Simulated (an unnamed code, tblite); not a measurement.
Removing and adding an electron: ReCp(CO)2(NHMe2) (C₉H₁₂NO₂Re). Total charge 0; singlet. Geometry: PBE-D4/def2-SVP. The unnamed code, gas phase; energy differences of separate SCF runs; the oxidised species was run as a doublet alone; the reduced species was run as a doublet alone.

Cartesian coordinates in Å:
```
Re 0.5676 -0.3093 -0.3409
C -0.5941 -2.0196 0.8017
C 0.6212 -1.7482 1.5104
C 1.7152 -2.0035 0.5955
C 1.1591 -2.4621 -0.6502
C -0.2829 -2.4906 -0.5135
H -1.6081 -1.9144 1.2120
H 0.7092 -1.4300 2.5554
H 2.7829 -1.9329 0.8346
H 1.7288 -2.8000 -1.5238
H -1.0002 -2.8270 -1.2707
C 0.7859 0.1235 -2.1777
O 0.9548 0.2846 -3.3353
C 1.8674 0.9959 0.1273
O 2.7292 1.7304 0.4625
N -1.0841 1.1852 -0.0870
C -0.9619 2.4177 -0.8977
C -1.3206 1.5201 1.3349
H -1.9141 0.6817 -0.4310
H -0.8943 2.1516 -1.9672
H -0.0291 2.9398 -0.6140
H -1.8280 3.0972 -0.7312
H -2.2030 2.1888 1.4556
H -1.4780 0.5937 1.9158
H -0.4227 2.0273 1.7344
```

In the def2 sets Re takes a core potential; there is no spin–orbit coupling. The xTB rows come from tblite.

Task: Estimate orbital energies and vertical ionisation energies and electron affinities at: GFN1-xTB; GFN2-xTB; PBE-D4/def2-TZVP; r2SCAN-D4/def2-TZVP; PBE0-D4/def2-TZVP.

Result: 
```tsv
level	−HOMO (eV)	vertical IE (eV)	−LUMO (eV)	vertical EA (eV)	HOMO–LUMO gap (eV)	IE − EA (eV)	remarks
GFN1-xTB	10.10	12.85	7.36	4.69	2.75	8.15	–
GFN2-xTB	9.06	11.77	6.54	3.87	2.52	7.90	–
PBE-D4/def2-TZVP	4.47	6.92	1.29	-0.68	3.18	7.60	HOMO above zero (-1 doublet)
r2SCAN-D4/def2-TZVP	4.61	6.87	1.06	-0.85	3.55	7.72	HOMO above zero (-1 doublet)
PBE0-D4/def2-TZVP	5.44	6.91	0.36	-0.93	5.08	7.84	HOMO above zero (-1 doublet)
```

Relaxing the reduced species (PBE-D4/def2-SVP) changes its energy by -0.44 eV at PBE-D4/def2-TZVP, so the adiabatic electron affinity to this nearest minimum is -0.25 eV. On the way the bond Re1–N16 breaks. At PBE0-D4/def2-TZVP it is -0.41 eV. The highest occupied level of the relaxed charge -1 doublet lies above zero (up to 1.26 eV). By energy differences, losing it releases 0.25 eV (each at its own geometry, to the charge 0 singlet, at PBE-D4/def2-TZVP).     A HOMO above zero means that the electron is unbound at that level or that self-interaction error raises the level; the energy of removing that electron tells which. Raw xTB energy differences between charge states are shifted by several eV; the methods need an empirical correction for them. Sets without diffuse functions give affinities that are too small. A negative affinity means that the extra electron isn't bound; its size then hangs on the basis.

Wall-clock times with 25 atoms in the input: PBE-D4/def2-TZVP single point in the unnamed code (4 runs), 23 to 30 s each on 4 threads; r2SCAN-D4/def2-TZVP single point in the unnamed code (3 runs), 29 to 59 s each on 4 threads; PBE0-D4/def2-TZVP single point in the unnamed code (3 runs), 52 s to 6.4 min each on 4 threads. They ran on AMD EPYC 7R43. The hosts were shared with other jobs. The unnamed code was a development build.
